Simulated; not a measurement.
Question: Valence configurations of Fm (all share [Rn]). Method: Dirac Kohn-Sham, PBE, spin-unpolarised, spherical densities, finite nucleus; open shells are shared between the two j in proportion to 2j + 1; Fermi nuclear charge, rms radius 5.89 fm (estimated from 0.836 A^(1/3) + 0.57 fm); computed with a radial shooting solver on a logarithmic mesh with Libxc functionals. Order these by energy: 5f11 6d2 7p1; 5f14; 5f12 7s1 7p1; 5f12 6d1 7s1; 5f12 7p2; 5f11 7s2 7p1; 5f12.5 7s1.5; 5f12 7s2; 5f11 6d1 7s1 7p1.

Answer: From the lowest, in eV above it: 5f12 7s2 0.000; 5f12.5 7s1.5 0.084; 5f12 7s1 7p1 3.303; 5f12 6d1 7s1 3.492; 5f14 3.892; 5f12 7p2 6.902; 5f11 7s2 7p1 6.952; 5f11 6d1 7s1 7p1 9.904; 5f11 6d2 7p1 12.985. NIST lists [Rn] 5f12 7s2 as the ground configuration; this level of theory agrees among the configurations tried. The energies are those of spherical spin-averaged densities, not of single terms. No valid solution was reached for [Rn] 5f13 7s1.

Timing: 10 timed runs behind this (1 unconverged or failed) lasted 0.22 to 2.4 s of wall time each (median 0.26 s), on one thread (processor not recorded).
